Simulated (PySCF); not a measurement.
# EPR parameters of C8H6F

Species: C8H6F (doublet state).
Numbering: `[F:1][C:2]1=[CH:3][C@@H:4]2[C@@H:5]3[CH:6]=[C:7][C@H:8]1[C@H:9]23` (hydrogens: H10 on C3; H11 on C4; H12 on C5; H13 on C6; H14 on C8; H15 on C9)

Cartesian coordinates in Å at the GFN2-xTB level; atoms count from 1:
```xyz
15
C8H6F angstrom
F     -2.1296    1.9304    0.0882
C     -1.3401    0.8617   -0.0659
C     -1.4340   -0.2910    0.5985
C     -0.3561   -1.1838    0.1632
C      1.1191   -0.7396    0.2967
C      1.4250    0.5960    0.8582
C      0.8436    1.5051    0.0988
C     -0.1039    0.9440   -0.9225
C      0.3493   -0.5244   -0.9852
H     -2.1731   -0.5501    1.3328
H     -0.5174   -2.2515    0.1968
H      1.8531   -1.5260    0.3943
H      2.0682    0.7468    1.7028
H     -0.1945    1.4895   -1.8563
H      0.5861   -0.9992   -1.9224
```

The hyperfine couplings belong to this conformer and change with its torsions.

Computed with UKS B3LYP, pcH-1 on C F H, non-relativistic, mean-field spin-orbit, GIAO (PySCF). Isolated species at its GFN2-xTB geometry (one conformer only). A GFN2-xTB geometry isn't a minimum of the functional, and hyperfine couplings can be far from their values at a DFT geometry. No stability test was run, so a lower SCF solution isn't excluded.

| Item | Value |
| --- | --- |
| g1, g2, g3 | 2.00170, 2.00220, 2.00245 |
| g_iso | 2.00212 |
| Form of g | rhombic: the two nearest values differ by 33 % of g3 − g1 |
| ⟨S²⟩ | 0.7590 (exact 0.7500) |
| α and β electrons | 32, 31 |
| HOMO–LUMO gap, α and β orbitals | 6.14, 3.80 eV |
| Total energy | -408.14111 Eh |
| Basis functions | 285 |

Hyperfine couplings atom by atom, in MHz; T1 to T3 are the principal values of the dipolar part:

```json
{"atom": "F1", "isotope": "19F", "a_iso": "7.3", "T1": "-7.0", "T2": "-5.5", "T3": "12.5", "Mulliken spin population": "0.00"}
{"atom": "C2", "isotope": "13C", "a_iso": "2.0", "T1": "-1.5", "T2": "-0.9", "T3": "2.4", "Mulliken spin population": "0.00"}
{"atom": "C3", "isotope": "13C", "a_iso": "2.9", "T1": "-1.1", "T2": "-0.1", "T3": "1.2", "Mulliken spin population": "0.01"}
{"atom": "C4", "isotope": "13C", "a_iso": "-4.5", "T1": "-2.8", "T2": "-0.1", "T3": "2.9", "Mulliken spin population": "-0.01"}
{"atom": "C5", "isotope": "13C", "a_iso": "70.5", "T1": "-6.7", "T2": "-6.1", "T3": "12.7", "Mulliken spin population": "0.07"}
{"atom": "C6", "isotope": "13C", "a_iso": "29.1", "T1": "-21.0", "T2": "1.0", "T3": "19.9", "Mulliken spin population": "-0.11"}
{"atom": "C7", "isotope": "13C", "a_iso": "383.6", "T1": "-78.4", "T2": "-57.7", "T3": "136.1", "Mulliken spin population": "0.98"}
{"atom": "C8", "isotope": "13C", "a_iso": "42.4", "T1": "-8.2", "T2": "-7.1", "T3": "15.3", "Mulliken spin population": "-0.01"}
{"atom": "C9", "isotope": "13C", "a_iso": "50.9", "T1": "-5.2", "T2": "-4.7", "T3": "9.9", "Mulliken spin population": "0.04"}
{"atom": "H10", "isotope": "1H", "a_iso": "-0.4", "T1": "-1.4", "T2": "-1.0", "T3": "2.4", "Mulliken spin population": "0.00"}
{"atom": "H11", "isotope": "1H", "a_iso": "17.6", "T1": "-1.4", "T2": "-0.6", "T3": "2.1", "Mulliken spin population": "0.01"}
{"atom": "H12", "isotope": "1H", "a_iso": "6.3", "T1": "-4.0", "T2": "-1.6", "T3": "5.6", "Mulliken spin population": "0.00"}
{"atom": "H13", "isotope": "1H", "a_iso": "35.4", "T1": "-6.7", "T2": "-4.7", "T3": "11.5", "Mulliken spin population": "0.01"}
{"atom": "H14", "isotope": "1H", "a_iso": "6.4", "T1": "-7.2", "T2": "-5.4", "T3": "12.6", "Mulliken spin population": "0.00"}
{"atom": "H15", "isotope": "1H", "a_iso": "10.3", "T1": "-3.5", "T2": "-1.3", "T3": "4.8", "Mulliken spin population": "0.01"}
```

The largest Mulliken spin populations are on C7 (+0.98), C6 (-0.11) and C5 (+0.07). C7 is the only atom above +0.15. The positive populations add up to 1.12 and the negative ones to -0.12, together 2S = 1.

Axes: g1 points within 13° of the C6–H13 bond.

Under fast tumbling the dipolar parts average out, and these isotropic splittings remain: 1 × 1H (H13, I = 1/2, 2 lines) with 1.26 mT, 1 × 1H (H11, I = 1/2, 2 lines) with 0.63 mT, 1 × 1H (H15, I = 1/2, 2 lines) with 0.37 mT, 1 × 19F (F1, I = 1/2, 2 lines) with 0.26 mT, 1 × 1H (H14, I = 1/2, 2 lines) with 0.23 mT and 1 × 1H (H12, I = 1/2, 2 lines) with 0.23 mT.

The 13C coupling of C7 (383.6 MHz) shows only in satellite lines or after enrichment, since that isotope makes up about 1.07 % of natural carbon.

Examples of negative spin density at the nucleus (bohr⁻³): C4 (-0.0040).

On Arm Neoverse V2, one thread, shared host with 32 logical CPUs at a one-minute load of 14, this took 72 s of wall time (grids of density and orbitals included) and 1.1 GiB of memory at its peak.
